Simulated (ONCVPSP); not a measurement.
# How hard is this gallium ONCV potential?

| Item | Value |
| --- | --- |
| Element | gallium |
| Generator | ONCVPSP 4.0.1 |
| Type | optimised norm-conserving Vanderbilt (ONCV) |
| Functional | PBE |
| Relativity | scalar-relativistic |
| Frozen core | [Ne] |
| Valence charge | 21 |
| Reference configuration | 3s2 3p6 3d10 4s1.5 4p1.5 |
| Partial waves | 3s+4s: rc 0.90 bohr, ncon 4, nbas 8, qcut 15.5 1/bohr, 3 projectors, debl 0.8 Ha; 3p+4p: rc 0.95 bohr, ncon 4, nbas 7, qcut 18.3 1/bohr, 2 projectors; 3d: rc 0.65 bohr, ncon 3, nbas 7, qcut 16.2 1/bohr, 2 projectors, debl 3.4 Ha |
| Local potential | polynomial inside 0.65 bohr (lpopt 5, dvloc0 1 Ha) |
| Core correction | polynomial model core, fcfact 0.65 |

Q: For each optimised wave give the share of its norm inside rc, the residual kinetic energy above qcut (Ha) and the cutoffs (Ha) for errors of 10, 1, 0.1 and 0.01 mHa per electron.

A:

```tsv
wave	norm inside rc	residual KE	10 mHa	1 mHa	0.1 mHa	0.01 mHa
3s	0.855	2.0e-07	64.0	80.6	94.0	104.6
4s	0.032	6.9e-08	46.7	68.2	85.3	98.4
s projector 3	0.017	4.6e-08	41.0	64.0	82.1	96.6
3p	0.850	4.9e-08	42.0	72.4	107.9	129.3
4p	0.016	1.4e-09	26.8	39.1	51.4	101.8
3d	0.440	4.2e-03	120.8	312.8	634.1	not reached
d projector 2	0.042	9.6e-04	104.2	131.0	222.3	613.7
```

The occupied waves need 313 Ha and 634 Ha for 1 and 0.1 mHa. 1 of 4 tests not solved or not reliable.

The ONCVPSP run behind this needed 4.6 s on one thread (processor not recorded).
